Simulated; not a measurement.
Results at the PBE0-D4/def2-TZVP geometry: HOMO–LUMO gap (B3LYP/def2-TZVPP) 8.71 eV; HOMO energy (ωB97M-V/def2-TZVPP) -11.07 eV; HOMO–LUMO gap (PBE/def2-TZVPP) 6.69 eV.

Each molecule was computed in one conformer, which needn't be the lowest.

Question: Which molecule gave them?
A. `C[SiH2][SiH2][SiH2]F`
B. `OC(O)F`
C. `C[N]1C[SiH2][GaH]1`
D. `FCCCl`

Answer: D. The others give `C[SiH2][SiH2][SiH2]F`: 6.75, -9.80, 5.17; `OC(O)F`: 9.31, -11.55, 7.30; `C[N]1C[SiH2][GaH]1`: 4.78, -8.57, 3.34.

B3LYP here is the variant with VWN-RPA as its local correlation; programs differ in this.

Wall-clock time of a run on species here: PBE0-D4/def2-TZVP vibrational analysis, 60 s. It ran on 2 threads of Arm Neoverse V1. Shared host; development build.
